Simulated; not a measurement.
Reactions of CH$_{8}$BClSi$_{2}$ (`[SiH3]C([SiH3])BCl`).

Gas-phase electronic energies from the program, PBE0-D4/def2-TZVP geometries. CBS: MP2 limit from def2 TZ/QZ plus the TZ coupled-cluster correction, frozen cores. This one scheme is used for every species, atoms too. No spin–orbit coupling; open shells (•) take unrestricted orbitals. Spin–orbit coupling would lower the free atoms: a little for B, C, Cl, Si. One conformer a species, not always the lowest. Close contacts that the SMILES don't draw, and that count in the energies: Cl···B 2.25 Å in `B[SiH2][SiH](C)Cl`.

Task: Order these by ΔE at CCSD(T)/CBS, lowest first. (Best estimate.)
A. `[SiH3]C([SiH3])BCl` + `COBCl` → `[SiH3]OBCl` + `CC([SiH3])BCl`
B. `[SiH3]C([SiH3])BCl` + BH₃ → `BC([SiH3])BCl` + SiH₄
C. `[SiH3]C([SiH3])BCl` + `[SiH3]OCS` → `SCOBCl` + `[SiH3]C([SiH3])[SiH3]`
D. `[SiH3]C([SiH3])BCl` → B• + C• + Cl• + 8 H• + 2 Si•
E. `[SiH3]C([SiH3])BCl` → `CB[SiH2][SiH2]Cl`
F. `[SiH3]C([SiH3])BCl` + CH₄ → `CC([SiH3])BCl` + SiH₄
G. `[SiH3]C([SiH3])BCl` + `BO` → `BOC([SiH3])[SiH3]` + `BCl`
H. `[SiH3]C([SiH3])BCl` → `B[SiH2][SiH](C)Cl`

Result: A (-27.2 kcal/mol), C (-9.0 kcal/mol), B (-6.5 kcal/mol), E (+10.2 kcal/mol), H (+13.1 kcal/mol), F (+17.6 kcal/mol), G (+37.7 kcal/mol), D (+1033.0 kcal/mol).

Largest T1 diagnostic: 0.014, for `BOC([SiH3])[SiH3]`.

Wall times of runs on species here (4 to 14 atoms): PBE0-D4/def2-TZVP relaxation (16 runs), 0.85 to 83 s each; PBE0-D4/def2-TZVP vibrational analysis (10 runs), 1.7 s to 3.8 min each. They ran on 2 to 4 threads of various Arm Neoverse and Intel Xeon processors (where recorded). Some hosts were shared, and the program was a development build.
